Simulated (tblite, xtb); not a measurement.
HO$_{3}$S, charge -1, singlet, geometry from GFN2-xTB (a state made from the parent by changing its charge). Base run: GFN1-xTB (xtb 6.7.1).

Here is a job for xtb.
```
$ xtb mol.xyz --gfn 1 --chrg -1 --json

# file mol.xyz
5

O     -0.30337657     1.37094129     0.14916757
S     -0.22682072    -0.02602722    -0.35122204
O     -0.98528832    -0.96344190     0.49967529
O      1.51716200    -0.40113072    -0.00777511
H      1.80115449     0.36548603     0.49101065
```

Programs used: tblite, xtb; a row that names a program was run with it.

Variants of this job, named by their change:

```json
[
 {"change": "base", "ΔE vs base (mEh)": "0.000", "HOMO-LUMO gap (eV)": "5.89", "G_solv (kcal/mol)": "-", "SCF cycles": "11"},
 {"change": "acc = 1000", "ΔE vs base (mEh)": "0.023", "HOMO-LUMO gap (eV)": "5.90", "G_solv (kcal/mol)": "-", "SCF cycles": "6"},
 {"change": "gbsa = chcl3", "ΔE vs base (mEh)": "?", "HOMO-LUMO gap (eV)": "?", "G_solv (kcal/mol)": "?", "SCF cycles": "10"},
 {"change": "alpb = water", "ΔE vs base (mEh)": "-100.6", "HOMO-LUMO gap (eV)": "5.94", "G_solv (kcal/mol)": "-63.93", "SCF cycles": "10"},
 {"change": "program = tblite; method = gfn1; option = (--alpb, water)", "ΔE vs base (mEh)": "-101.4", "HOMO-LUMO gap (eV)": "-", "G_solv (kcal/mol)": "-", "SCF cycles": "-"},
 {"change": "alpb = cs2", "ΔE vs base (mEh)": "?", "HOMO-LUMO gap (eV)": "?", "G_solv (kcal/mol)": "?", "SCF cycles": "10"},
 {"change": "etemp = 3000", "ΔE vs base (mEh)": "0.000", "HOMO-LUMO gap (eV)": "5.89", "G_solv (kcal/mol)": "-", "SCF cycles": "11"},
 {"change": "program = tblite; method = gfn1; option = (--etemp, 2000)", "ΔE vs base (mEh)": "0.000", "HOMO-LUMO gap (eV)": "-", "G_solv (kcal/mol)": "-", "SCF cycles": "-"},
 {"change": "etemp = 1000", "ΔE vs base (mEh)": "0.000", "HOMO-LUMO gap (eV)": "5.89", "G_solv (kcal/mol)": "-", "SCF cycles": "11"}
]
```

Some entries are withheld; supply them.


- gbsa = chcl3, ΔE vs base (mEh): -98.462
- gbsa = chcl3, HOMO-LUMO gap (eV): 5.93
- gbsa = chcl3, G_solv (kcal/mol): -62.19
- alpb = cs2, ΔE vs base (mEh): -73.296
- alpb = cs2, HOMO-LUMO gap (eV): 5.92
- alpb = cs2, G_solv (kcal/mol): -46.16

ALPB and GBSA are two models with their own fitted parameters for each solvent, which aren't always the measured dielectric constant.
